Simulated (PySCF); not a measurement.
Positional isomers: thieno[3,2-b]thiophene methoxy+silyl. Isolated molecules, 0 K electronic values unless said otherwise. One relaxed conformer stands for each flexible species; it need not be the lowest. Strings in code marks are SMILES.

The HOMO from two functionals at the same geometries (PBE0-D3(BJ)/def2-SVP), both in PySCF: PBE-D3(BJ)/def2-TZVP and M06-2X/def2-TZVP. 

| species | PBE-D3(BJ)/def2-TZVP (eV) | M06-2X/def2-TZVP (eV) |
|---|---|---|
| `COc1c([SiH3])sc2ccsc12` (C–O–C–C torsion 177°) | -4.93 | -6.94 |
| `COc1cc2sc([SiH3])cc2s1` (C–O–C–S torsion 0°) | -4.90 | -6.87 |
| `COc1cc2scc([SiH3])c2s1` (C–O–C–S torsion 0°) | -4.87 | -6.87 |
| `O(C)c1c2scc(c2sc1)[SiH3]` (C–O–C–C torsion 0°) | -5.07 | -7.11 |
| `COc1csc2cc([SiH3])sc12` (C–O–C–C torsion 0°) | -5.07 | -7.10 |
| `COc1sc2ccsc2c1[SiH3]` (C–O–C–S torsion 1°) | -4.86 | -6.85 |

Over these rows, drawn at random from the members with no instability flagged (it was tested for open shells, ions and some series alone), PBE minus M06-2X: mean +2.00 eV, from +1.97 eV to +2.04 eV.
